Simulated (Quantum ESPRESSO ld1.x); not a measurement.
Ra3+, configuration [Xe] 4f14 5d10 6s1 6p5 5f1 (not the ground configuration).

Calculated with ld1.x of Quantum ESPRESSO 7.5: scalar-relativistic Kohn-Sham, relativistic LDA (MacDonald-Vosko exchange, VWN5 correlation), spin-unpolarised, spherical densities, point nucleus.

Energy parts (eV):
total: -677630.1
kinetic: 780774.7
electron-nucleus: -1701630.2
Hartree: 253251.1
exchange-correlation: -10025.7

Orbitals (lengths in bohr, moments of r in powers of bohr):
orbital  occ.  eigenvalue (eV)   <1/r>
1s          2          -103497   113.2
2s          2         -19058.6   26.64
2p          6         -16085.1   22.75
3s          2         -4750.03   9.856
3p          6         -3913.68   8.749
3d         10         -3137.58   8.167
4s          2         -1184.06   4.285
4p          6         -909.979   3.807
4d         10         -616.995   3.439
4f         14         -298.889   3.086
5s          2         -266.748   1.893
5p          6         -184.432   1.635
5d         10         -94.4279   1.325
5f          1         -19.4320  0.7113
6s          1         -59.1792  0.7947
6p          5         -39.7893  0.6450
6d          0         -20.6982  0.4503
7s          0         -20.1077  0.3631

The highest occupied level is 5f at -19.432 eV. The configuration is held as typed, so some empty levels lie below it. The density falls to 0.001 e/bohr^3 at r = 3.81 bohr. Summed over all electrons, <r^2> = 52.29 bohr^2, which gives a Langevin (diamagnetic) susceptibility term of -41.4 x 10^-6 cm^3/mol.

Cost: the run behind this took 1.2 s of wall time on one thread (processor not recorded).
